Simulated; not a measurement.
Values are calculated unless marked as measured or tabulated.
Ir I, configuration [Xe] 4f14 5d7 6s2. Level of theory: Dirac Kohn-Sham, B86b exchange with PBE correlation, spin-unpolarised, spherical densities, finite nucleus; open shells are shared between the two j in proportion to 2j + 1; Fermi nuclear charge, rms radius 5.4032 fm (a radial shooting solver on a logarithmic mesh with Libxc functionals).

Normalised radial functions P(r) = r R(r) (large component), r in bohr:

```
   r/bohr * 5d3/2 (the largest magnitude, 0.823, reaches the edge; | marks zero)
 0.002559                             *
 0.003468                             *
   0.0047                             *
  0.00637                             *
 0.008702                             *
  0.01179                             *
  0.01598                             *
  0.02166                             |*
  0.02936                             | *
  0.03979                             |  *
  0.05392                             |    *
  0.07308                             |      *
  0.09904                             |        *
   0.1342                             |       *
   0.1819                             | *
   0.2465                      *      |
   0.3341                *            |
   0.4528                   *         |
   0.6137                             |  *
   0.8318                             |                 *
    1.136                             |                          *
     1.54                             |                         *
    2.087                             |                  *
    2.829                             |          *
    3.834                             |    *
    5.195                             | *
    7.041                             *
    9.543                             *
```

5d3/2: eigenvalue -7.921 eV, 2 radial nodes at r = 0.197, 0.579 bohr, <r> = 1.68 bohr, 90 % of the charge inside 2.64 bohr.

Time and hardware: the run behind this took 0.16 s (wall time) on one thread of Arm Neoverse V2. The host was shared, so the time is rough.
